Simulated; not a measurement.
`CC[Si](O)(F)F` + HCl → `CC[Si](F)(F)Cl` + H₂O at 700 K and 1 bar (ligand exchange at the Si–O bond).

Calculated with an electronic-structure code (gas phase, PBE0-D4/def2-TZVP geometries, no zero-point term in ΔE). CCSD(T)/CBS adds triple-zeta CCSD(T) − MP2 to the extrapolated MP2 energy (def2 sets, frozen cores). This one scheme is used for every species. Each species was taken in one conformer, which may not be the lowest.

| species | CCSD(T)/CBS energy (Eh) | H − E (kJ/mol) | S (J/(mol·K)) |
| --- | --- | --- | --- |
| `CC[Si](O)(F)F` | -643.77545 | 315.9 | 501.0 |
| HCl | -460.38127 | 38.4 | 211.8 |
| `CC[Si](F)(F)Cl` | -1027.77234 | 278.2 | 494.3 |
| H₂O | -76.37941 | 80.5 | 218.4 |

H − E and S are ideal-gas, rigid-rotor, harmonic terms from PBE0-D4/def2-TZVP, for one conformer and one mirror image of each species. 1 Eh = 2625.50 kJ/mol, R = 8.31446 J/(mol·K).

Q: By hand: ΔE, ΔH, ΔS and ΔG.

A: ΔE = (-1027.77234) + (-76.37941) − (-643.77545) − (-460.38127) = 0.00497 Eh = 13.0 kJ/mol. Δ(H − E) = 278.2 + 80.5 − 315.9 − 38.4 = 4.4, so ΔH = 17.4 kJ/mol. ΔS = 494.3 + 218.4 − 501.0 − 211.8 = -0.1 J/(mol·K). ΔG = 17.4 − 700 × (-0.1)/1000 = 17.5 kJ/mol.

Q: By hand: the equilibrium constant, and the temperature at which ΔG would vanish if ΔH and ΔS stayed fixed.

A: log₁₀ K = −ΔG/(RT ln 10) = -1.3. ΔH and −TΔS have one sign here, so there is no such temperature. One of them is within its doubt of zero, so this could turn.

The number of gas molecules stays the same, so ΔS is small and ΔH decides. A doubt of 5 kJ/mol in ΔE shifts log₁₀ K by 0.4 here. Other conformers and mirror images would add mixing entropy, several J/(mol·K) or more a flexible species. Modes under 60 cm⁻¹, often nearly free rotors, make the harmonic entropy too high. These are equilibria of isolated gas molecules and say nothing of rates. Largest T1 diagnostic: 0.011 (customary marks: 0.02 for closed shells, 0.045 for open ones).

Wall-clock times of runs on species here (2 to 12 atoms): PBE0-D4/def2-TZVP relaxation (4 runs), 0.65 to 32 s each; PBE0-D4/def2-TZVP vibrational analysis (4 runs), 0.8 s to 3.8 min each. They ran on 2 to 4 threads of Arm Neoverse V1 or Arm Neoverse V2 (where recorded). Some hosts were shared, so the times are rough. The program was a development build.
